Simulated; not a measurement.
(Me2Al-mu-H)2 (C4H14Al2). Charge 0, multiplicity 1. Geometry PBE0-D4/def2-SVP.

Cartesian coordinates in Å:
```
Al 0.181 -0.824 1.000
Al -0.181 0.824 -1.000
C 2.024 -1.048 1.615
C -1.423 -1.691 1.708
C 1.423 1.692 -1.707
C -2.024 1.047 -1.615
H 0.144 -0.876 -0.748
H -0.143 0.877 0.749
H 2.130 -0.760 2.674
H 2.347 -2.100 1.535
H 2.736 -0.439 1.034
H -1.349 -2.789 1.634
H -1.570 -1.450 2.774
H -2.335 -1.385 1.171
H 2.336 1.379 -1.176
H 1.565 1.458 -2.776
H 1.352 2.790 -1.626
H -2.736 0.439 -1.034
H -2.347 2.099 -1.538
H -2.130 0.756 -2.674
```

Question: Estimate the orbital energies around the gap (eV) with HF/STO-3G, PBE-D4/def2-SVP, PBE-D4/def2-TZVP, revPBE-D4/def2-TZVP, PBE0-D4/def2-SVP.

Answer: 
| orbital | HF/STO-3G | PBE-D4/def2-SVP | PBE-D4/def2-TZVP | revPBE-D4/def2-TZVP | PBE0-D4/def2-SVP |
| --- | --- | --- | --- | --- | --- |
| HOMO−13 | -16.42 | -11.69 | -11.76 | -11.71 | -13.44 |
| HOMO−12 | -13.48 | -9.48 | -9.57 | -9.53 | -11.02 |
| HOMO−11 | -13.47 | -9.44 | -9.53 | -9.49 | -11.00 |
| HOMO−10 | -13.34 | -9.33 | -9.42 | -9.38 | -10.87 |
| HOMO−9 | -13.33 | -9.30 | -9.40 | -9.36 | -10.85 |
| HOMO−8 | -13.26 | -9.24 | -9.34 | -9.30 | -10.79 |
| HOMO−7 | -13.16 | -9.16 | -9.26 | -9.23 | -10.69 |
| HOMO−6 | -13.15 | -9.15 | -9.25 | -9.21 | -10.68 |
| HOMO−5 | -13.07 | -9.02 | -9.12 | -9.09 | -10.55 |
| HOMO−4 | -11.70 | -8.25 | -8.32 | -8.25 | -9.69 |
| HOMO−3 | -10.23 | -7.71 | -7.79 | -7.78 | -9.05 |
| HOMO−2 | -9.47 | -6.90 | -6.97 | -6.92 | -8.22 |
| HOMO−1 | -9.24 | -6.61 | -6.67 | -6.61 | -7.94 |
| HOMO | -8.95 | -6.36 | -6.43 | -6.37 | -7.67 |
| LUMO | 9.17 | -0.60 | -0.67 | -0.55 | 0.17 |
| LUMO+1 | 9.55 | -0.07 | -0.34 | -0.25 | 0.74 |
| LUMO+2 | 13.56 | 0.04 | -0.30 | -0.21 | 0.79 |
| LUMO+3 | 15.14 | 0.20 | -0.17 | -0.05 | 0.96 |
| LUMO+4 | 15.37 | 1.49 | 0.99 | 1.08 | 2.32 |
| LUMO+5 | 15.41 | 1.68 | 1.12 | 1.17 | 2.42 |

Timing: 5 timed runs behind this (inputs of 20 atoms) took 0.2 to 3.9 s of wall time each (median 2.5 s), on 4 threads of Arm Neoverse V2. Among them: PBE-D4/def2-SVP single point, 1.9 s; PBE0-D4/def2-SVP single point, 2.5 s; revPBE-D4/def2-TZVP single point, 3.2 s; PBE-D4/def2-TZVP single point, 3.9 s. Launch command: `dft run in.yaml --threads 4 --pin off --events-out ev --progress --plain --max-ram 4787MiB`. The times give a sense of scale, and aren't a controlled comparison. The hosts were shared, and the program was a development build.
